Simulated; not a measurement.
Sr II, configuration [Kr] 5s1.

All-electron calculation, scalar-relativistic Kohn-Sham, r2SCAN, spin-polarised, spherical densities, finite nucleus; open shells are filled with parallel spins first (spin-orbit coupling, left out, can overturn this in heavy ions); meta-GGA in the generalised Kohn-Sham scheme; Fermi nuclear charge, rms radius 4.224 fm. Program: a radial shooting solver on a logarithmic mesh with Libxc functionals.

Energy parts (eV):
| part | energy |
|---|---|
| total | -86526.310 |
| kinetic | 88733.746 |
| electron-nucleus | -208137.075 |
| Hartree | 35740.251 |
| exchange-correlation | -2863.231 |

Orbitals (lengths in bohr, moments of r in powers of bohr; <r^-3> diverges for s and p1/2; r(max) is where P^2 peaks):
[
 {"orbital": "1s up", "occ.": "1", "eigenvalue (eV)": "-15982.27", "<r^-3>": "-", "r(max)": "0.02554", "<r^2>": "0.002068"},
 {"orbital": "1s down", "occ.": "1", "eigenvalue (eV)": "-15982.25", "<r^-3>": "-", "r(max)": "0.02554", "<r^2>": "0.002068"},
 {"orbital": "2s up", "occ.": "1", "eigenvalue (eV)": "-2180.364", "<r^-3>": "-", "r(max)": "0.1450", "<r^2>": "0.03502"},
 {"orbital": "2s down", "occ.": "1", "eigenvalue (eV)": "-2180.355", "<r^-3>": "-", "r(max)": "0.1450", "<r^2>": "0.03502"},
 {"orbital": "2p up", "occ.": "3", "eigenvalue (eV)": "-1935.777", "<r^-3>": "1803", "r(max)": "0.1161", "<r^2>": "0.02766"},
 {"orbital": "2p down", "occ.": "3", "eigenvalue (eV)": "-1935.767", "<r^-3>": "1803", "r(max)": "0.1161", "<r^2>": "0.02766"},
 {"orbital": "3s up", "occ.": "1", "eigenvalue (eV)": "-347.5308", "<r^-3>": "-", "r(max)": "0.4351", "<r^2>": "0.2766"},
 {"orbital": "3s down", "occ.": "1", "eigenvalue (eV)": "-347.5090", "<r^-3>": "-", "r(max)": "0.4351", "<r^2>": "0.2765"},
 {"orbital": "3p up", "occ.": "3", "eigenvalue (eV)": "-267.7079", "<r^-3>": "279.4", "r(max)": "0.4305", "<r^2>": "0.2892"},
 {"orbital": "3p down", "occ.": "3", "eigenvalue (eV)": "-267.6838", "<r^-3>": "279.4", "r(max)": "0.4305", "<r^2>": "0.2891"},
 {"orbital": "3d up", "occ.": "5", "eigenvalue (eV)": "-136.4216", "<r^-3>": "35.15", "r(max)": "0.3779", "<r^2>": "0.3027"},
 {"orbital": "3d down", "occ.": "5", "eigenvalue (eV)": "-136.3932", "<r^-3>": "35.16", "r(max)": "0.3779", "<r^2>": "0.3026"},
 {"orbital": "4s up", "occ.": "1", "eigenvalue (eV)": "-48.5751", "<r^-3>": "-", "r(max)": "1.191", "<r^2>": "2.099"},
 {"orbital": "4s down", "occ.": "1", "eigenvalue (eV)": "-48.4908", "<r^-3>": "-", "r(max)": "1.192", "<r^2>": "2.103"},
 {"orbital": "4p up", "occ.": "3", "eigenvalue (eV)": "-29.8351", "<r^-3>": "30.84", "r(max)": "1.325", "<r^2>": "2.815"},
 {"orbital": "4p down", "occ.": "3", "eigenvalue (eV)": "-29.7370", "<r^-3>": "30.92", "r(max)": "1.326", "<r^2>": "2.777"},
 {"orbital": "5s up", "occ.": "1", "eigenvalue (eV)": "-8.7622", "<r^-3>": "-", "r(max)": "3.464", "<r^2>": "17.16"}
]

The highest occupied level is 5s up at -8.762 eV. For comparison, the ionisation energy in NIST's Atomic Spectra Database is 11.030 eV (measured). In exact Kohn-Sham theory the highest level is minus the ionisation energy, but local and semilocal functionals leave it too shallow, through self-interaction and a potential that decays too fast; potentials with the right tail come closer. The spin density at the nucleus is 7.492 e/bohr^3 (1s 0.074, 2s 0.033, 3s 0.022, 4s 0.225, 5s 7.138). The electron density at the nucleus is 6.194e+04 e/bohr^3 (large components only).

Cost: the run behind this took 0.25 s of wall time on one thread (processor not recorded).
